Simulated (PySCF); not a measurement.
C4H16In2N2, singlet (GFN2-xTB optimised geometry):

```
24

In    -1.040     1.914     2.183
In     0.028    -0.378     0.000
N     -0.527    -0.281     2.182
H     -1.305    -0.887     2.434
H      0.233    -0.526     2.814
C      0.721     2.846     3.149
H      0.744     3.918     2.962
H      1.618     2.389     2.733
H      0.700     2.679     4.225
C     -3.253     1.957     2.148
H     -3.611     2.938     1.841
H     -3.661     1.728     3.130
H     -3.595     1.210     1.433
N     -0.488     1.816     0.000
H     -1.251     2.062    -0.627
H      0.290     2.420    -0.257
C      2.242    -0.378     0.000
H      2.625    -0.135    -0.990
H      2.629    -1.351     0.296
H      2.580     0.375     0.711
C     -1.732    -1.353    -0.925
H     -1.731    -1.214    -2.005
H     -2.629    -0.899    -0.505
H     -1.735    -2.420    -0.710
```

Method: PBE0/def2-SVP, def2 effective core potentials past Kr in PySCF.

What are the frontier orbital energies and the dipole moment?

HOMO-2 -6.98 eV, HOMO-1 -6.96 eV, HOMO -6.61 eV, LUMO 0.33 eV, LUMO+1 0.34 eV; dipole moment 0.00 D.

On the same geometry PySCF with PBE/def2-SVP, def2 effective core potentials past Kr gives HOMO-2 -5.81 eV, HOMO-1 -5.79 eV, HOMO -5.37 eV, LUMO -0.49 eV, LUMO+1 -0.38 eV; dipole moment 0.00 D.
